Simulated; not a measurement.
CHCl, SMILES `[CH]Cl` (charge 0, multiplicity 3).

Z-matrix (Å, degrees):
```
C
H 1 1.0833
Cl 1 1.6460 2 127.33
```
Charge 0, spin multiplicity 3 (the lowest triplet; the ground state of CHCl is a singlet). For a triplet with two electrons in two orbitals, each active orbital is singly occupied by construction, so CASSCF is the same as ROHF.

Problem. Give the CASSCF energy and the corrected energy for frozen-core SC-NEVPT2@CASSCF(2e,2o)/cc-pVTZ // PBE0-D3(BJ)/def2-TZVP.

Solution. 
```
Property                    Value
-------------------  ------------
CASSCF energy        -497.8710 Ha
corrected energy     -498.1743 Ha
```
